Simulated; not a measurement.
Reactions of `N[SiH2][SiH2]F`.

Computed with an electronic-structure code on PBE0-D4/def2-TZVP structures; ΔE is electronic, products minus reactants. CBS: MP2 limit from def2 TZ/QZ plus the TZ coupled-cluster correction, frozen cores. This one scheme is used for every species. No spin–orbit coupling; open shells (•) take unrestricted orbitals. For Se, Ti outer-core shells are correlated without core-valence functions, which leaves a few kJ/mol of doubt a bond. Scalar relativity is left out up to krypton. One conformer a species, not always the lowest.

Problem. Order these by ΔE at CCSD(T)/CBS, lowest first. (Best estimate.)
A. `N[SiH2][SiH2]F` + CH₃SH → `CS[SiH2][SiH2]N` + H–F
B. `N[SiH2][SiH2]F` + `[OH][Ti]([F])([Cl])[SeH]` → `N[SiH2][SiH2]Cl` + `[OH][Ti]([F])([F])[SeH]`
C. `N[SiH2][SiH2]F` → `F[SiH2]`• + `N[SiH2]`•
D. `N[SiH2][SiH2]F` + H₂ → `N[SiH2][SiH3]` + H–F
E. `N[SiH2][SiH2]F` + H₂S → `N[SiH2]S` + `F[SiH3]`
F. `N[SiH2][SiH2]F` + NH₃ → `N[SiH2][SiH2]N` + H–F

Solution. E (-0.82 eV), B (+0.17 eV), A (+0.57 eV), F (+0.83 eV), D (+1.01 eV), C (+3.41 eV).

Largest T1 diagnostic: 0.023, for `[OH][Ti]([F])([Cl])[SeH]`.

Wall times of runs on species here: PBE0-D4/def2-TZVP vibrational analysis (12 runs), 0.15 s to 3.3 min each. They ran on 2 to 4 threads of various AMD EPYC, Arm Neoverse and Intel Xeon processors (where recorded). Some shared hosts; development build.
